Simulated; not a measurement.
Species: Be3+. Configuration: 1s0.75 2s0.25 (fractional occupations, a model configuration). All-electron calculation, non-relativistic Kohn-Sham, exchange-only r2SCAN, spin-polarised, spherical densities, point nucleus; open shells are filled with parallel spins first; meta-GGA in the generalised Kohn-Sham scheme. Program: a radial shooting solver on a logarithmic mesh with Libxc functionals.

Radial electron density D(r) = 4 pi r^2 rho(r):

r (bohr),D(r) (e/bohr)
0.02465,0.1018
0.02713,0.1209
0.02986,0.1433
0.03287,0.1694
0.03648,0.2027
0.04015,0.2384
0.0442,0.2796
0.04865,0.3269
0.05355,0.3807
0.05895,0.4416
0.06489,0.5101
0.07142,0.5863
0.07862,0.6702
0.08654,0.7617
0.09526,0.8600
0.1049,0.9641
0.1154,1.072
0.1271,1.182
0.1399,1.291
0.154,1.395
0.1695,1.489
0.1865,1.570
0.2053,1.632
0.226,1.670
0.2488,1.680
0.2761,1.654
0.3039,1.596
0.3345,1.504
0.3682,1.382
0.4053,1.235
0.4461,1.071
0.4911,0.8994
0.5406,0.7308
0.595,0.5750
0.655,0.4406
0.721,0.3337
0.7936,0.2569
0.8736,0.2088
0.9616,0.1846
1.059,0.1772
1.165,0.1787
1.283,0.1819
1.412,0.1809
1.554,0.1720
1.711,0.1544
1.883,0.1298
2.089,0.09910
2.3,0.07115
2.532,0.04688
2.787,0.02815
3.068,0.01529
3.377,0.007449
3.717,0.003225
4.091,0.001229
4.504,0.0004076
4.957,0.0001162

D(r) has 2 maxima, at r = 0.245, 1.32 bohr, and minima at 1.08 bohr, inside which lie 0.79 electrons.

Run time: the calculation behind this needed 0.06 s of wall time on one thread of Arm Neoverse N1. The host was shared, so the time is rough.
